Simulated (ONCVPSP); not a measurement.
How hard is this thorium (Th) ONCV potential?

Th, optimised norm-conserving Vanderbilt (ONCV), made with ONCVPSP 4.0.1 (LDA (Perdew-Zunger), scalar-relativistic). Core [Xe] 4f14 5d10, reference 6s2 6p6 6d2 7s2. Waves: 6s+7s: rc 2.95 bohr, ncon 4, nbas 9, qcut 4.9 1/bohr, 2 projectors; 6p: rc 2.15 bohr, ncon 5, nbas 9, qcut 4.6 1/bohr, 3 projectors, debl 3.7 Ha; 6d: rc 2.80 bohr, ncon 3, nbas 8, qcut 3.8 1/bohr, 2 projectors, debl 1 Ha; f scattering state at 0.32 Ha: rc 2.65 bohr, ncon 5, nbas 10, qcut 4.2 1/bohr, 1 projector. Local part: polynomial inside 1.35 bohr (lpopt 5, dvloc0 1 Ha). Core correction: Teter function fitted to the true core (icmod 2), fcfact 0.65.

In the f channel the program set the typed energies aside and used -0.147 Ha.

For each optimised wave give the share of its norm inside rc, the residual kinetic energy above qcut (Ha) and the cutoffs (Ha) for errors of 10, 1, 0.1 and 0.01 mHa per electron.

| wave | norm inside rc | residual KE | 10 mHa | 1 mHa | 0.1 mHa | 0.01 mHa |
| --- | --- | --- | --- | --- | --- | --- |
| 6s | 0.991 | 2.9e-08 | 2.8 | 6.4 | 8.2 | 9.5 |
| 7s | 0.199 | 2.5e-07 | 2.5 | 6.7 | 8.6 | 10.2 |
| 6p | 0.706 | 1.7e-03 | 7.8 | 12.5 | 49.8 | 57.9 |
| p projector 2 | 0.096 | 6.6e-03 | 9.8 | 21.0 | 57.5 | 68.8 |
| p projector 3 | 0.098 | 1.3e-01 | 14.8 | 36.9 | 68.1 | 83.6 |
| 6d | 0.461 | 1.5e-06 | 3.2 | 4.4 | 5.3 | 6.4 |
| d projector 2 | 0.127 | 1.3e-05 | 3.6 | 4.8 | 5.8 | 9.1 |
| f projector 1 | 0.906 | 9.6e-02 | 40.2 | 58.9 | 64.4 | 77.1 |

The occupied waves need 12 Ha and 50 Ha for 1 and 0.1 mHa. The cutoffs count occupied waves only; projector 1 of the f channel, the hardest unoccupied one, needs 59 Ha at the loose tolerance. Note: ghosts flagged at negative energy: s at -85.6 eV; GHOST(+) flagged for d at 72.5 eV, f at 74.7 eV, p at 207.7 eV. A true bound ghost makes a file unfit for plane-wave use.

Timing: the ONCVPSP run behind this needed 5.3 s on one thread (processor not recorded). Launch command: `oncvpsp.x < Th.dat > Th.out`.
